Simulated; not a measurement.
Values are calculated unless marked as measured or tabulated.
Problem. The mean radii <r> (bohr) of the occupied orbitals of an atom or ion are listed with their occupations. Code: a radial shooting solver on a logarithmic mesh with Libxc functionals. Model: scalar-relativistic Kohn-Sham, exchange-only LDA, spin-unpolarised, spherical densities, finite nucleus; Fermi nuclear charge, rms radius of each element as measured or else 0.836 A^(1/3) + 0.57 fm.

orbital  occ.      <r>
1s          2  0.01070
2s          2  0.04486
2p          6  0.04413
3s          2   0.1166
3p          6   0.1247
3d         10   0.1146
4s          2   0.2491
4p          6   0.2759
4d         10   0.2848
4f         14   0.2721
5s          2   0.4963
5p          6   0.5695
5d         10   0.6491
6s          2    1.052
6p          6    1.327
5f         14   0.8307
7s          2    2.711
6d          4    2.066

Name the element and its charge.

Solution. Z = 107, bohrium, charge +1: Bh+ in [Rn] 5f14 6d4 7s2. The 1s radius gives Z: for a bare nucleus <r> = (2 gamma + 1)/(2Z) with gamma = sqrt(1 - (Z/c)^2), 0.01051 bohr for Z = 107, and screening makes it slightly larger (0.01070 here). The occupations add up to 106, and the charge is Z minus that.

Run time: the run behind this took 0.25 s (wall time) on one thread (processor not recorded).
